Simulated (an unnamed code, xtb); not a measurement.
One start relaxed at several levels (xtb for GFN2-xTB, else the unnamed code in def2-TZVP; the unnamed code runs restricted): AlBF4, start arrangement: direct bond, ends eclipsed.

```xyz
6

Al    -0.2977    -0.6310    -0.6642
B      0.3358     0.7118     0.7493
F     -0.6541    -0.0800    -2.3188
F     -0.4914    -2.3481    -0.2369
F      0.4892     2.0720     0.4108
F      0.6181     0.2753     2.0600
```
Charge 0, spin multiplicity 1.

Bonds are judged by distance (1.2 times the sum of covalent radii, 1.32 for bridging hydrogen, 1.5 where pieces are held stiffly; atoms across a flat four-ring of two O, N, S or halogen bridges, and doubly bridged s-block atoms, are not joined).

```csv
level,first stationary point,lowering from it (kcal/mol),final structure,point group,Al–B bonds (Å),Al–F bonds (Å),B–F bonds (Å),lowest mode (cm⁻¹),"rough cost (core-s, shared machine)"
GFN2-xTB,minimum,0.0,"network as at the start; planar, 5 bonds (1 Al with 3 neighbours, 1 B with 3 neighbours, 4 F with 1 neighbour) F[B](F)[Al]([F])[F]",C2v,2.074,1.646,1.313,40,-
PBE0-D3(BJ),very flat minimum (lowest mode 5i cm⁻¹; its symmetry is not resolved),0.0,"network as at the start; planar, 5 bonds (1 Al with 3 neighbours, 1 B with 3 neighbours, 4 F with 1 neighbour) F[B](F)[Al]([F])[F]",C2v,…,…,…,5i,100
```

Question: Estimate the withheld PBE0-D3(BJ) entries.

Answer: 
- PBE0-D3(BJ), Al–B bonds (Å): 2.138
- PBE0-D3(BJ), Al–F bonds (Å): 1.640
- PBE0-D3(BJ), B–F bonds (Å): 1.317
